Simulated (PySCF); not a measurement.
## Which method gave which barrier?

Saddle point of CH₇FOSi, closed shell (SiH₃F ([F][SiH3]) + CH₄O ([CH3][OH]) → CH₆OSi ([CH3][O][SiH3]) + HF; bonds formed: Si1–O7, F2–H6; bonds broken: Si1–F2, H6–O7), PBE0-D4/def2-TZVP structure:

```
11
angstrom
Si -0.3609 1.0811 -0.6683
F -1.3823 -0.3684 -1.5578
H 0.5430 1.0240 -1.8397
H -1.5970 1.8855 -0.7362
H 0.4787 1.8274 0.3383
H -0.9467 -0.8436 -0.4741
O -0.4292 -0.3821 0.3833
C 0.7107 -0.9529 1.0137
H 0.3694 -1.6970 1.7326
H 1.3690 -1.4176 0.2764
H 1.2452 -0.1563 1.5316
```

Program: PySCF 2.14 with density fitting (its default auxiliary sets; JK sets also for MP2 and CCSD(T)). Basis: def2-TZVPP, with def2-QZVPP for the basis limit. Cores are frozen in the correlated methods. Extrapolation: Hartree–Fock as exp(−7.88 √X), correlation as X^−2.97. Four methods, as single points on the PBE0-D4 structures, gave these electronic barriers from the start structure: 92.6, 103.0, 111.4, 171.9 kJ/mol.

Problem. The methods were, in alphabetical order, HF, MP2, PBE-D4, r2SCAN-D4. Which gave which? (Judge from chemistry; the calculation decides.)

Solution. By the calculation: PBE-D4 92.6; r2SCAN-D4 103.0; MP2 111.4; HF 171.9 kJ/mol. For comparison, CCSD(T) at an estimated basis limit (MP2 extrapolated from triple and quadruple zeta, plus CCSD(T) − MP2 in triple zeta) gives 115.1 kJ/mol.

The T1 diagnostic stays at or below 0.012.

The step is the kind of ligand exchange by which a precursor binds to a hydroxyl group, or is hydrolysed, in atomic layer deposition of oxides.

Labels in which every atom is bracketed show which atoms are joined, not bond orders.

For scale, one of the runs: CCSD(T)/def2-TZVPP, 233 basis functions, launched by `OMP_NUM_THREADS=4 python run.py`. The run took 16 min on 4 CPU threads of an Arm Neoverse V1 (shared host), with 4.5 GiB of host memory at its peak.
